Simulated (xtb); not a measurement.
xtb input:

```bash
xtb mol.xyz --gfn 2 --sp --chrg 1 --uhf 1
```
mol.xyz:
```
2

Cs    -0.00000000    -0.00000000    -1.88345197
Au     0.00000000     0.00000000     1.31126403
```

Task: What final total energy does it print?

Result: -3.67775 Eh (GFN2-xTB).
